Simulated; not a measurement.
Reactions of CH4ClNSi2 (`N#C[SiH2][SiH2]Cl`).

Program: an electronic-structure code. Geometries: PBE0-D4/def2-TZVP. ΔE: electronic, gas phase. CCSD(T)/CBS adds triple-zeta CCSD(T) − MP2 to the extrapolated MP2 energy (def2 sets, frozen cores). This one scheme is used for every species. Double bonds are as drawn, so ΔE can hold a change between cis and trans. For Ge outer-core shells are correlated without core-valence functions, which leaves a few kJ/mol of doubt a bond. Scalar relativity is left out up to krypton. One conformer a species, not always the lowest.

Q: Order these by ΔE at CCSD(T)/CBS, lowest first. (An estimate is asked.)
A. `N#C[SiH2][SiH2]Cl` + `C=N` → `C=NC#N` + `[SiH3][SiH2]Cl`
B. `N#C[SiH2][SiH2]Cl` + `N[SiH3]` → `N#C[SiH2]N[SiH3]` + `[SiH3]Cl`
C. `N#C[SiH2][SiH2]Cl` + H₂O → `O[SiH2][SiH2]Cl` + `C#N`
D. `N#C[SiH2][SiH2]Cl` + H₂ → `N#C[SiH3]` + `[SiH3]Cl`
E. `N#C[SiH2][SiH2]Cl` + CH₃OH → `CO[SiH2]C#N` + `[SiH3]Cl`
F. `N#C[SiH2][SiH2]Cl` + `CC[NH][GeH3]` → `CC[N]([GeH3])[SiH2]Cl` + `N#C[SiH3]`
G. `N#C[SiH2][SiH2]Cl` + `CO/C=C/O` → `O/C=C/[SiH2]Cl` + `CO[SiH2]C#N`

A: G (-191.9 kJ/mol), E (-98.5 kJ/mol), F (-83.2 kJ/mol), B (-68.1 kJ/mol), C (-39.8 kJ/mol), D (-21.2 kJ/mol), A (+82.7 kJ/mol).

Largest T1 diagnostic: 0.016, for `C=NC#N`.

Wall-clock times of runs on species here: PBE0-D4/def2-TZVP vibrational analysis (16 runs), 0.15 s to 3.2 min each. They ran on 2 to 4 threads of various AMD EPYC and Arm Neoverse processors (where recorded), plus one NVIDIA H100 GPU for 2 of the runs. Some shared hosts and GPUs; development build.
